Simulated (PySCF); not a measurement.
A PySCF script (with the pyscf-properties extension) for the NMR shieldings of `InChI=1S/C3H8AsBO/c4-5(6)3-1-2-3/h3,6H,1-2,4H2`, on a GFN2-xTB geometry:

```python
import basis_set_exchange as bse
import numpy as np
from pyscf import gto, dft
from pyscf.prop import nmr

atoms = """
O     1.622959   -1.329990    1.218442
B     0.933007   -0.597267    0.330492
As    2.041196    0.051810   -1.248943
C    -0.611906   -0.379939    0.477792
C    -1.473297   -0.192500   -0.752260
C    -1.241491    0.957886    0.156758
H     1.151468   -1.709087    1.963716
H     1.539921    1.470643   -1.188419
H     3.203154    0.433624   -0.387823
H    -1.102137   -0.913715    1.291990
H    -0.973205   -0.187538   -1.713789
H    -2.449102   -0.654843   -0.768442
H    -2.053852    1.300064    0.780746
H    -0.587393    1.750378   -0.182425
"""
names = dict.fromkeys(["O", "B", "As", "C", "H"], "pcSseg-1")
basis = {el: gto.basis.parse(bse.get_basis(n, elements=[el], fmt="nwchem")) for el, n in names.items()}
mol = gto.M(atom=atoms, basis=basis, charge=0, verbose=0)
mf = dft.RKS(mol, xc="PBE0")
mf.grids.level = 2
mf.grids.alignment = dft.numint.BLKSIZE   # the property module wants whole blocks of grid points
mf.conv_tol = 1e-9
mf.kernel()

calc = nmr.RKS(mf)   # GIAO
C = mf.mo_coeff
Co = C[:, mf.mo_occ > 0]
resp = mf.gen_response(singlet=True, hermi=2)
def vind(x):   # induced exchange potential for any number of trial vectors
    d = np.einsum("pi,xij,qj->xpq", C, 2 * x.reshape(-1, C.shape[1], Co.shape[1]), Co, optimize=True)
    return np.einsum("xpq,pi,qj->xij", resp(d - d.transpose(0, 2, 1)), C, Co, optimize=True).ravel()
mo1, _ = nmr.rhf.solve_mo1(calc, with_cphf=vind)
sigma = calc.kernel(mo1)
for i, s in enumerate(sigma):   # ppm
    print("%2d %-2s %9.2f" % (i, mol.atom_pure_symbol(i), np.trace(s) / 3))
```

**Question.** Give the expected output.

**Answer.** 
```
 0 O     132.44
 1 B      38.50
 2 As   1938.56
 3 C     175.14
 4 C     179.07
 5 C     177.71
 6 H      25.31
 7 H      29.84
 8 H      29.83
 9 H      31.91
10 H      31.19
11 H      30.92
12 H      30.90
13 H      31.04
```

These numbers come from an equivalent density-fitted implementation of the same equations, which agrees with the script to about 0.01 ppm for H and up to a few tenths of a ppm for heavy atoms, so last digits may differ.

Relativistic effects, spin–orbit coupling among them, are left out; they matter for As and for the light atoms bonded to it.

Size and cost of the density-fitted run: 166 basis functions, 31 s wall time on 1 thread of an Arm Neoverse V1, shared host; peak memory 0.72 GiB.
